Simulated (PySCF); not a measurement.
Several species in one continuum solvent.

Computed with PySCF at B3LYP/def2-SVPD, non-relativistic, each on one gas-phase PBE0-D3(BJ)/def2-SVP geometry that isn't relaxed in the solvent. The solvent is an IEF-PCM continuum (van der Waals radii × 1.2). Specific hydrogen bonds and non-electrostatic terms are outside this model.

**Question.** Order them by E(solvent) − E(gas) in chloroform (ε = 4.711), most negative first (kcal/mol).
A. `c1cn[nH]c1`
B. `[O:1]=[S:2]=[N:3][c:4]1[cH:5][cH:6][cH:7][cH:8][cH:9]1` with S2–N3–C4–C5 179° (thionyl aniline)
C. `[Cl:1][CH2:2][C:3]1=[CH:4][C:5]2([CH:6]=[CH:7]1)[CH2:8][CH2:9]2` with Cl1–C2–C3–C4 121°
D. `[CH3:1][CH2:2][c:3]1[cH:4][cH:5][cH:6][c:7]([Cl:8])[cH:9]1` with C1–C2–C3–C4 -89° (1-chloro-3-ethylbenzene)

**Answer.** A (-4.9), C (-3.7), B (-3.2), D (-2.1).

```json
{"SMILES": "c1cn[nH]c1", "charge": "0", "ΔE (kcal/mol)": "-4.9", "polarisation term (kcal/mol)": "-5.6", "HOMO shift (eV)": "-0.03", "dipole gas (D)": "2.29", "dipole solvent (D)": "2.90", "atoms": "9", "lowest singlet, gas (eV)": "6.60", "lowest singlet, solvent (eV)": "6.64"}
{"SMILES": "ClCC1=CC2(C=C1)CC2", "charge": "0", "ΔE (kcal/mol)": "-3.7", "polarisation term (kcal/mol)": "-4.1", "HOMO shift (eV)": "+0.05", "dipole gas (D)": "3.10", "dipole solvent (D)": "3.88", "atoms": "18", "lowest singlet, gas (eV)": "4.67", "lowest singlet, solvent (eV)": "4.64"}
{"SMILES": "O=S=Nc1ccccc1", "charge": "0", "ΔE (kcal/mol)": "-3.2", "polarisation term (kcal/mol)": "-3.6", "HOMO shift (eV)": "+0.05", "dipole gas (D)": "2.65", "dipole solvent (D)": "3.40", "atoms": "14", "lowest singlet, gas (eV)": "3.59", "lowest singlet, solvent (eV)": "3.66"}
{"SMILES": "CCc1cccc(Cl)c1", "charge": "0", "ΔE (kcal/mol)": "-2.1", "polarisation term (kcal/mol)": "-2.3", "HOMO shift (eV)": "+0.01", "dipole gas (D)": "2.06", "dipole solvent (D)": "2.58", "atoms": "18", "lowest singlet, gas (eV)": "5.10", "lowest singlet, solvent (eV)": "5.13"}
```

The polarisation term is half the interaction of the solute with the induced surface charges. Singlets are vertical TDDFT energies (frozen core, non-equilibrium response), the lowest in each medium.

Cost: 8 timed runs behind this (TDDFT B3LYP/def2-SVPD; inputs of 9 to 18 atoms) took 14 s to 4.2 min of wall time each (median 53 s), on one thread of AMD EPYC 7R13 or Arm Neoverse N1 (where recorded). Some hosts were shared with other jobs, which can slow a run.
